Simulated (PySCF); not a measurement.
PySCF input:

```python
from pyscf import gto, scf, dft

mol = gto.M(
    atom='''
    Ga    0.26721232   -0.24668693   -0.31335001
    F    -1.59772289   -0.19658130    0.23182836
    F    -0.62546003    1.47894354   -0.25813325
    F     1.30278495   -0.43266281    1.10562158
    ''',
    basis='def2-tzvpd',
    charge=0,
    spin=2,
    verbose=4,
)

mf = dft.UKS(mol, xc='m062x').density_fit(auxbasis='def2-universal-jkfit')
mf.grids.level = 4
mf.conv_tol = 1e-9
mf.max_cycle = 100
mf.max_memory = 1500
mf.kernel()
if not mf.converged:
    mf = mf.newton()
    mf.kernel(mf.make_rdm1())
for _ in range(2):
    mo, _, stable, _ = mf.stability(return_status=True)
    if stable:
        break
    mf.kernel(mf.make_rdm1(mo, mf.mo_occ))
mf.analyze()
```

Problem. Which total energy does the run end on?

Solution. -2224.36193 Eh (M06-2X/def2-TZVPD).
